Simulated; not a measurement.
Geometry optimisation, DFT PBEsol, scalar-relativistic, plane waves, PAW.

input.yaml

```yaml
crystal:
  lattice:
    - [0.0, 5.43, 5.43]
    - [5.43, 0.0, 5.43]
    - [5.43, 5.43, 0.0]
  atoms:
    - { symbol: Si, position: [0.0, 0.0, 0.0] }
    - { symbol: Si, position: [0.125, 0.125, 0.125] }
    - { symbol: Si, position: [0.0, 0.0, 0.5] }
    - { symbol: Si, position: [0.125, 0.125, 0.625] }
    - { symbol: Si, position: [0.0, 0.5, 0.0] }
    - { symbol: Si, position: [0.125, 0.625, 0.125] }
    - { symbol: Si, position: [0.0, 0.5, 0.5] }
    - { symbol: Si, position: [0.125, 0.625, 0.625] }
    - { symbol: Si, position: [0.5, 0.0, 0.0] }
    - { symbol: Si, position: [0.625, 0.125, 0.125] }
    - { symbol: Si, position: [0.5, 0.0, 0.5] }
    - { symbol: Si, position: [0.625, 0.125, 0.625] }
    - { symbol: Si, position: [0.5, 0.5, 0.0] }
    - { symbol: Si, position: [0.625, 0.625, 0.125] }
    - { symbol: Si, position: [0.5, 0.5, 0.5] }
    - { symbol: Si, position: [0.625, 0.625, 0.625] }
    - { symbol: F, position: [0.7419675, 0.2512342, 0.7567399] }
total_charge: -1
basis:
  ecutwfc: 420.0
kpoints:
  mp_grid: { grid: [2, 2, 2] }
hamiltonian:
  xc: pbesol
  pseudopotentials: { kind: paw, paw: { folder: soft_1 } }
scf:
  occupations: { method: gaussian, width: 0.05 }
  lower_state_search: "off"
relax:
  f_tol: 0.03
  max_steps: 60
  adjacent_minimum: "off"
```

Command:

```bash
$ dft run input.yaml --threads 1 --pin off --max-ram 3072MiB --backend cpu --events-out ev --progress --plain --runs-dir out
```

**Question.** Where does it end, and by what steps?

**Answer.** It converged. Limits of this set-up: PAW files made for another functional, a small cell, in which the defect meets its images, a typed lattice constant that wasn't relaxed here, charged cell in a uniform background, uncorrected. After 2 steps the energy has fallen by 0.021 eV; F17 moved furthest, 0.03 Å.

| step | energy less start (eV) | largest force component (eV/Å) | accepted |
| --- | --- | --- | --- |
| 0 | 0.0000 | 0.211 | yes |
| 1 | -0.0198 | 0.065 | yes |
| 2 | -0.0215 | 0.023 | yes |

```xyz
17
Lattice="0.0000 5.4300 5.4300 5.4300 0.0000 5.4300 5.4300 5.4300 0.0000" Properties=species:S:1:pos:R:3
Si 0.000 0.009 0.001
Si 1.350 1.369 1.342
Si 2.711 2.717 -0.001
Si 4.065 4.082 1.365
Si 2.720 -0.001 2.711
Si 4.089 1.369 4.081
Si 5.432 2.717 2.719
Si 6.780 4.060 4.080
Si 0.002 2.712 2.701
Si 1.354 4.066 4.077
Si 2.706 5.430 2.723
Si 4.073 6.785 4.069
Si 2.730 2.713 5.428
Si 4.090 4.059 6.771
Si 5.434 5.420 5.426
Si 6.791 6.786 6.786
F 5.447 8.143 5.415
```

Whether the end is a true minimum wasn't checked by a vibrational analysis.

Run time: 54 s on 1 thread of Intel(R) Xeon(R) Processor @ 2.50GHz (Skylake/Cascade Lake), on a shared host, peak memory 0.56 GiB.
